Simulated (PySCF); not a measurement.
## A series of derivatives of [S-]C1CC1

Parent skeleton `[S-:1][CH:2]1[CH2:3][CH2:4]1`; one hydrogen on atom 2 is replaced by X. Hydrogens on one atom are averaged.

PySCF 2.14 calculation with GIAO PBE0/pcSseg-1 shieldings and GFN2-xTB geometry; in vacuum, one computed conformer, no relativistic terms, averaged over atoms made equivalent by symmetry, fast rotation or ring inversion.

References, each an isolated molecule treated in the same way: $^{33}$S (σref 503.73) against CS2; TMS for $^{13}$C (σref 186.93), $^{1}$H (σref 31.72).

Parent (X = H): S1 -105.7, C2 21.8, C3/C4 15.5, H(C3)/H(C4) -0.39 ppm. Effects are Δδ = δ(X) − δ(H), positive for deshielding.

Problem. Give Δδ (ppm) for X = allyl, 2-thienyl, cPr, C(S)CH3.

Solution. 
```csv
X,SMILES,S1,C2,C3/C4,H(C3)/H(C4)
allyl,C=CCC1([S-])CC1,+28.4,+9.2,+8.1,+0.46
2-thienyl,[S-]C1(c2cccs2)CC1,+53.4,+10.2,+23.0,+1.27
cPr,[S-]C1(C2CC2)CC1,+80.9,+6.5,+4.7,+0.24
C(S)CH3,CC(=S)C1([S-])CC1,+212.9,+28.6,+2.9,+1.08
```

Problem. Which position responds most, and to which substituents?

Solution. S1: from +28.4 ppm with allyl to +212.9 ppm with C(S)CH3.

Cost: 5 timed runs behind this (PBE0/pcSseg-1 NMR shielding; inputs of 9 to 16 atoms) needed 4.8 to 75 s of wall time each (median 38 s), on one thread of various AMD EPYC and Arm Neoverse processors (where recorded). Some hosts were shared with other jobs, which can slow a run.
